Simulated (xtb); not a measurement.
AlF$_{4}$ (SMILES [F][Al-]([F])([F])[F]), charge -1, singlet, geometry from GFN2-xTB (such geometries of metal compounds can be far from the true shape).

Here is a job for xtb.
```
$ xtb mol.xyz --gfn 0 --chrg -1 --json

# file mol.xyz
5

Al    -0.00000000     0.00000000    -0.00000000
F      1.58679882    -0.29963334    -0.47610446
F      0.00001338     0.79617763     1.48340395
F     -0.75975736     0.96255905    -1.15353150
F     -0.82705485    -1.45910335     0.14623202
```

Task: What does this run give for the partial charges in atom order, HOMO-LUMO gap, total energy?

Result: 
```json
{
 "partial_charges_in_atom_order": "Al1 0.37, F2 -0.34, F3 -0.34, F4 -0.34, F5 -0.34",
 "HOMO-LUMO gap": "9.51 eV",
 "total_energy": "-18.4860 Eh"
}
```
